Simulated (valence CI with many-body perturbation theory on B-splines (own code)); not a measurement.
# Which ion has this spectrum?

A relativistic CI+MBPT calculation for an atom or ion with 5 electrons gives these levels (Ry):

```tsv
J	Parity	E	g
1/2	odd	0.00	0.59
1/2	even	27.99	1.96
3/2	odd	255.55	1.28
3/2	even	275.45	1.59
5/2	even	278.62	1.28
1/2	even	285.90	1.28
3/2	even	285.92	0.96
3/2	odd	314.56	1.29
5/2	even	532.33	1.40
1/2	even	542.79	1.91
3/2	even	542.83	1.15
3/2	odd	565.23	1.42
5/2	odd	566.78	1.14
1/2	odd	572.50	0.59
```

The energies are calculated, and their last digits are not significant.

**Question.** Which is it?
A. Ac84+
B. Rn81+
C. U87+
D. Pa86+

**Answer.** A. Ac84+, ground level (2s^2 2p1/2) J=1/2.

Run time: the run behind this needed 33 s of wall time on one thread of AMD EPYC 9R45 (Zen 5). The host was shared with other jobs.
